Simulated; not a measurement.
Problem. The mean radii <r> (bohr) of the occupied orbitals of an atom or ion are listed with their occupations. All-electron calculation, scalar-relativistic Kohn-Sham, Slater X-alpha with alpha = 0.974, spin-unpolarised, spherical densities, point nucleus. Program: a radial shooting solver on a logarithmic mesh with Libxc functionals.

| orbital | occ. | <r> |
|---|---|---|
| 1s | 2 | 0.01453 |
| 2s | 2 | 0.06102 |
| 2p | 6 | 0.05623 |
| 3s | 2 | 0.1572 |
| 3p | 6 | 0.1604 |
| 3d | 10 | 0.1455 |
| 4s | 2 | 0.3419 |
| 4p | 6 | 0.3662 |
| 4d | 10 | 0.3807 |
| 4f | 14 | 0.3819 |
| 5s | 2 | 0.7236 |
| 5p | 6 | 0.8145 |
| 5d | 10 | 0.9740 |
| 6s | 2 | 1.629 |
| 6p | 6 | 2.004 |
| 7s | 1 | 4.019 |

Name the element and its charge.

Solution. Z = 88, radium, charge +1: Ra+ in [Rn] 7s1. The 1s radius gives Z: for a bare nucleus <r> = (2 gamma + 1)/(2Z) with gamma = sqrt(1 - (Z/c)^2), 0.01439 bohr for Z = 88, and screening makes it slightly larger (0.01453 here). The occupations add up to 87, and the charge is Z minus that.

Timing: the run behind this needed 0.18 s of wall time on one thread (processor not recorded).
